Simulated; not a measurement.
Values are calculated unless marked as measured or tabulated.
All-electron atom: neutral nobelium in [Hg] 5f14 6p4 7s2 6d2 (not the ground configuration). Level of theory: Dirac Kohn-Sham, PBE, spin-unpolarised, spherical densities, point nucleus; open shells are shared between the two j in proportion to 2j + 1 (a radial shooting solver on a logarithmic mesh with Libxc functionals).

Radial electron density D(r) = 4 pi r^2 rho(r):

```
   r/bohr * D(r) (the largest magnitude, 202, reaches the edge; | marks zero)
0.0005778 |     *
0.0006781 |      *
0.0007958 |        *
0.0009264 |          *
 0.001087 |            *
 0.001276 |              *
 0.001497 |                 *
 0.001757 |                    *
 0.002062 |                       *
 0.002419 |                           *
 0.002839 |                               *
 0.003305 |                                  *
 0.003879 |                                      *
 0.004552 |                                         *
 0.005342 |                                           *
 0.006268 |                                             *
 0.007356 |                                             *
 0.008633 |                                            *
  0.01013 |                                           *
  0.01179 |                                         *
  0.01384 |                                       *
  0.01624 |                                       *
  0.01906 |                                        *
  0.02237 |                                            *
  0.02625 |                                                *
   0.0308 |                                                    *
  0.03614 |                                                      *
  0.04208 |                                                    *
  0.04938 |                                                *
  0.05795 |                                             *
    0.068 |                                            *
   0.0798 |                                                *
  0.09365 |                                                     *
   0.1099 |                                                     *
    0.129 |                                               *
   0.1501 |                                       *
   0.1762 |                                   *
   0.2068 |                                     *
   0.2426 |                                        *
   0.2847 |                                     *
   0.3341 |                            *
   0.3921 |                   *
   0.4601 |              *
   0.5357 |              *
   0.6286 |              *
   0.7377 |            *
   0.8657 |         *
    1.016 |      *
    1.192 |    *
    1.399 |  *
    1.642 | *
    1.911 |*
    2.243 |*
    2.632 |*
    3.089 *
    3.625 *
    4.254 *
    4.992 *
    5.858 *
    6.819 *
    8.003 *
    9.391 *
    11.02 *
```

D(r) has 5 maxima, at r = 0.00707, 0.0359, 0.102, 0.247, 0.562 bohr, and minima at 0.0155, 0.0633, 0.178, 0.511 bohr, inside which lie 2.14, 10.74, 30.25, 64.02 electrons.

The calculation behind this took 0.24 s of wall time on one thread of Arm Neoverse V2. The host was shared, so the time is rough.
